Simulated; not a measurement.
Md4+, 97 electrons, occupied as [Rn] 5f11.

All-electron calculation, Dirac Kohn-Sham, LB94 model potential, spin-unpolarised, spherical densities, finite nucleus; open shells fill j = l - 1/2 first; Fermi nuclear charge, rms radius 5.89 fm (estimated from 0.836 A^(1/3) + 0.57 fm). Program: a radial shooting solver on a logarithmic mesh with Libxc functionals.

Energy parts (Ry):
| part | energy |
|---|---|
| kinetic | 93100.7090 |
| electron-nucleus | -189636.6183 |
| Hartree | 26062.6439 |
(The LB94 potential has no energy functional, so no total or exchange-correlation energy is given.)

Orbitals (lengths in bohr, moments of r in powers of bohr; r(max) is where P^2 peaks):
orbital	occ.	eigenvalue (Ry)	<1/r>	<r^2>	r(max)	<r>	small-component weight
1s1/2	2	-10749.30	146.6	0.0001984	0.006772	0.01180	1.59e-01
2s1/2	2	-2087.645	37.95	0.002872	0.04178	0.04857	3.83e-02
2p1/2	2	-2024.839	38.11	0.001924	0.02883	0.03867	3.87e-02
2p3/2	4	-1568.993	25.46	0.003078	0.03905	0.05022	3.12e-02
3s1/2	2	-545.6787	13.62	0.01868	0.1187	0.1272	1.33e-02
3p1/2	2	-515.7728	13.58	0.01656	0.1090	0.1186	1.33e-02
3p3/2	4	-408.3031	10.22	0.02255	0.1290	0.1392	1.11e-02
3d3/2	4	-360.6597	10.13	0.01672	0.09845	0.1193	1.10e-02
3d5/2	6	-340.1639	9.525	0.01828	0.1036	0.1252	1.05e-02
4s1/2	2	-149.3336	5.831	0.08527	0.2633	0.2746	4.99e-03
4p1/2	2	-135.2704	5.741	0.08382	0.2581	0.2711	4.91e-03
4p3/2	4	-106.1077	4.587	0.1092	0.2960	0.3102	4.05e-03
4d3/2	4	-83.69459	4.422	0.1060	0.2826	0.3034	3.85e-03
4d5/2	6	-78.53967	4.209	0.1136	0.2930	0.3145	3.66e-03
4f5/2	6	-49.05185	3.981	0.1020	0.2436	0.2964	3.33e-03
4f7/2	8	-47.60383	3.901	0.1055	0.2481	0.3017	3.25e-03
5s1/2	2	-37.58495	2.677	0.3442	0.5325	0.5544	1.78e-03
5p1/2	2	-31.70521	2.571	0.3649	0.5420	0.5695	1.68e-03
5p3/2	4	-23.94819	2.111	0.4785	0.6180	0.6527	1.33e-03
5d3/2	4	-15.29518	1.897	0.5730	0.6525	0.7103	1.12e-03
5d5/2	6	-14.15495	1.808	0.6184	0.6759	0.7381	1.04e-03
6s1/2	2	-8.55264	1.135	1.603	1.104	1.198	4.54e-04
6p1/2	2	-6.71201	1.023	1.932	1.186	1.313	3.76e-04
6p3/2	4	-5.36984	0.8359	2.673	1.392	1.546	2.68e-04
5f5/2	6	-4.58919	1.338	1.155	0.7870	0.9846	6.08e-04
5f7/2	5	-4.41107	1.301	1.220	0.8029	1.011	5.80e-04

The highest occupied level is 5f7/2 at -60.016 eV. Summed over all electrons, <r^2> = 43.82 bohr^2, which gives a Langevin (diamagnetic) susceptibility term of -34.7 x 10^-6 cm^3/mol. The density falls to 0.001 e/bohr^3 at r = 3.13 bohr.

Cost: the run behind this needed 0.23 s of wall time on one thread (processor not recorded).
